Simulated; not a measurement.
All-electron atom: the astatine ion At3+ in [Hg] 6p1 6d1 (not the ground configuration).

Method: scalar-relativistic Kohn-Sham, PBE, spin-polarised, spherical densities, finite nucleus; open shells are filled with parallel spins first (spin-orbit coupling, left out, can overturn this in heavy ions); Fermi nuclear charge, rms radius 5.5391 fm; computed with a radial shooting solver on a logarithmic mesh with Libxc functionals.

Energy parts (eV):
part                       energy
total                  -621979.42
kinetic                 710072.54
electron-nucleus      -1555378.98
Hartree                 234483.20
exchange-correlation    -11156.18

Orbitals (lengths in bohr, moments of r in powers of bohr; <r^-3> diverges for s and p1/2):
orbital,occ.,eigenvalue (eV),<r^-3>,<r^4>,<1/r>
1s up,1,-95890.79,-,2.954e-07,107.2
1s down,1,-95890.77,-,2.954e-07,107.2
2s up,1,-17413.09,-,0.00004198,25.21
2s down,1,-17413.07,-,0.00004198,25.21
2p up,3,-14821.35,34170,0.00003569,21.86
2p down,3,-14821.32,34170,0.00003569,21.86
3s up,1,-4273.909,-,0.001496,9.337
3s down,1,-4273.888,-,0.001496,9.337
3p up,3,-3538.184,8038,0.001698,8.373
3p down,3,-3538.161,8038,0.001698,8.373
3d up,5,-2820.380,952.5,0.001304,7.834
3d down,5,-2820.354,952.5,0.001304,7.834
4s up,1,-1031.969,-,0.03184,4.040
4s down,1,-1031.931,-,0.03184,4.040
4p up,3,-790.8944,2018,0.04307,3.612
4p down,3,-790.8557,2018,0.04307,3.612
4d up,5,-521.9463,213.7,0.05652,3.255
4d down,5,-521.9019,213.7,0.05651,3.255
4f up,7,-227.7313,45.01,0.08077,2.883
4f down,7,-227.6808,45.01,0.08073,2.883
5s up,1,-219.3947,-,0.6882,1.742
5s down,1,-219.2652,-,0.6877,1.742
5p up,3,-149.8401,409.7,1.179,1.500
5p down,3,-149.7055,409.8,1.174,1.500
5d up,5,-72.3803,31.30,3.176,1.178
5d down,5,-72.1205,31.51,3.096,1.182
6s up,1,-49.8152,-,20.37,0.7021
6s down,1,-48.6257,-,19.73,0.7104
6p up,1,-34.6779,59.19,44.66,0.5691
6p down,0,-33.1535,60.98,43.84,0.5744
6d up,1,-19.2632,3.592,179.9,0.4012
6d down,0,-17.6153,3.550,179.8,0.4007

The highest occupied level is 6d up at -19.263 eV. The configuration is held as typed, so some empty levels lie below it. The electron density at the nucleus is 3.807e+06 e/bohr^3 (large components only). The density falls to 0.001 e/bohr^3 at r = 4.20 bohr.

Timing: the run behind this took 0.32 s of wall time on one thread (processor not recorded).
